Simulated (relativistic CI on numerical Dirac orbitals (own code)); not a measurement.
Computed by Dirac-Coulomb-Breit CI, separate exchange-only KLI orbitals for each configuration, model QED, unscaled Slater integrals (own radial code, finite nucleus).

The strongest absorption lines from the ground level of an ion, among the configurations computed and to levels below about 918 eV (vacuum wavelength in Å, gf): 28.425 (8.7), 28.639 (5), 30.032 (3.6), 30.106 (2.7), 32.124 (0.44), 34.738 (0.39), 34.898 (1.3), 35.642 (0.55).

**Question.** Which ion is it?
A. Cm⁴⁹⁺
B. Rf⁵⁷⁺
C. Cm⁴⁷⁺
D. Ra⁴¹⁺

**Answer.** A. Cm⁴⁹⁺ has 47 electrons and the ground level 4s2 4p6 4d10 4f 2F°_5/2; the strongest line goes to 4s2 4p6 4d9 4f2 2F_5/2. The pattern of lines fixes the number of electrons, and along that sequence the line energies rise steadily with the charge (about as its square where n changes within one kind of shell, about linearly where n is kept but much faster in heavy ions where fine structure, which grows about as Z⁴, sets the gap, and irregularly where shells cross), which fixes Z. Configurations outside the model, such as inner-shell arrays, can give stronger lines. At this charge energies of transitions that change n are usually good to better than 1 %, and those within a shell (Δn = 0) to a few per cent.

LS names give the leading component of a level, which can be under half, so a name can repeat, a term be missing and a line seem to break the LS rules.

The run behind this took 1.2 s on one thread (processor not recorded).
